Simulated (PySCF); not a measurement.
UHF on Rn⁺ (radon, charge +1)

Configuration: [Xe] 4f14 5d10 6s2 6p5, 2P determinant. All numbers are calculated (PySCF 2.14, a scalar-relativistic core potential, in aug-cc-pwCVDZ-PP with ECP60MDF).

| Property | Result |
| --- | --- |
| Total energy | -287.139259 hartree |
| One-electron energy | -490.7724 hartree |
| Hartree (Coulomb) energy | 222.8877 hartree |
| Exchange energy | -19.2546 hartree |
| ⟨S²⟩ | 0.7543 |
| ⟨L²⟩ | 2.014 |
| Sum of ⟨r⟩ | 33.36 bohr |
| Sum of ⟨r²⟩ | 59.20 bohr² |
| Traceless quadrupole moment −½Σ⟨3z² − r²⟩ along its main axis | 2.63 e·bohr² |

```json
{"shell": "5s α", "electrons": "1", "mean orbital energy (hartree)": "-8.67999", "spread (hartree)": "0", "rms radius, mean of both spins (bohr)": "0.829"}
{"shell": "5s β", "electrons": "1", "mean orbital energy (hartree)": "-8.67018", "spread (hartree)": "0", "rms radius, mean of both spins (bohr)": "0.829"}
{"shell": "5p α", "electrons": "3", "mean orbital energy (hartree)": "-5.89003", "spread (hartree)": "0.02839", "rms radius, mean of both spins (bohr)": "0.933"}
{"shell": "5p β", "electrons": "3", "mean orbital energy (hartree)": "-5.88193", "spread (hartree)": "0.00783", "rms radius, mean of both spins (bohr)": "0.933"}
{"shell": "5d α", "electrons": "5", "mean orbital energy (hartree)": "-2.43990", "spread (hartree)": "0.03306", "rms radius, mean of both spins (bohr)": "1.15"}
{"shell": "5d β", "electrons": "5", "mean orbital energy (hartree)": "-2.43146", "spread (hartree)": "0.01842", "rms radius, mean of both spins (bohr)": "1.15"}
{"shell": "6s α", "electrons": "1", "mean orbital energy (hartree)": "-1.42991", "spread (hartree)": "0", "rms radius, mean of both spins (bohr)": "2.00"}
{"shell": "6s β", "electrons": "1", "mean orbital energy (hartree)": "-1.33979", "spread (hartree)": "0", "rms radius, mean of both spins (bohr)": "2.00"}
{"shell": "6p α", "electrons": "3", "mean orbital energy (hartree)": "-0.75949", "spread (hartree)": "0.05775", "rms radius, mean of both spins (bohr)": "2.51"}
{"shell": "6p β", "electrons": "2", "mean orbital energy (hartree)": "-0.71754", "spread (hartree)": "0", "rms radius, mean of both spins (bohr)": "2.51"}
```

Energies and moments cover only the electrons outside the core potential. Spin-orbit coupling, absent here, splits the open shell strongly.
